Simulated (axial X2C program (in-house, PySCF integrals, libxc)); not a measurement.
**AlAt⁺: from Re and ωe to a spectrum**

A bond curve at the BHandHLYP level, two-component, was computed with an in-house all-electron X2C program for linear molecules (integrals from PySCF) (basis At dyall-cv3z [12s14p10d5f1g], Al dyall-v3z [8s8p2d1f] (cores contracted in-house)) for the state Ω = 1/2 (⟨Sz⟩ = 0.32, ⟨Lz⟩ = 0.18 at BHandHLYP). Its fit gives Re = 2.7486 Å, ωe = 140.5 cm⁻¹, ωexe = 2.7 cm⁻¹ and αe = 1.925e-03 cm⁻¹; the masses are 209.9871 and 26.9815 u. Two-component means X2C with spin–orbit coupling and atomic mean-field Coulomb and Gaunt terms.

(1) Find the reduced mass, Be and the force constant.

(2) Where do the fundamental and the first overtone lie?

(3) Estimate the centrifugal constant by the Kratzer relation.

(4) A Morse curve ties αe to the other constants (Pekeris). How well does that hold?

Occupations by symmetry block were frozen at the best pattern of an incomplete PBE0 search. Density functionals use the spin component along the axis (collinear). PBE0 can misorder states that lie within some tenths of an eV, so this need not be the ground state of the molecule. The nearest other 2c determinant of the search, Ω = 3/2, lies 0.50 eV up at the distance of the search. The levels of this run spread widely (ωe from 140 to 177 cm⁻¹), so these constants depend on the method.

## Answers

(1) From the BHandHLYP values: μ = 23.9094 u. Be = 16.8576/(μ Re²) = 0.09333 cm⁻¹. k = 5.8918×10⁻⁷ μ ωe² = 0.278 mdyn/Å.

(2) ν(1←0) = ωe − 2ωexe = 135.1 cm⁻¹; ν(2←0) = 2ωe − 6ωexe = 264.8 cm⁻¹.

(3) D = 4Be³/ωe² = 1.65e-07 cm⁻¹.

(4) αe(Morse) = 6Be²/ωe × (√(ωexe/Be) − 1) = 1.629e-03 cm⁻¹; the BHandHLYP curve gives 1.925e-03 cm⁻¹, a ratio of 0.85.

Time and hardware: the run behind this (2 atoms in its input) took 10 s on one thread of Arm Neoverse V1. The host was shared with other jobs.
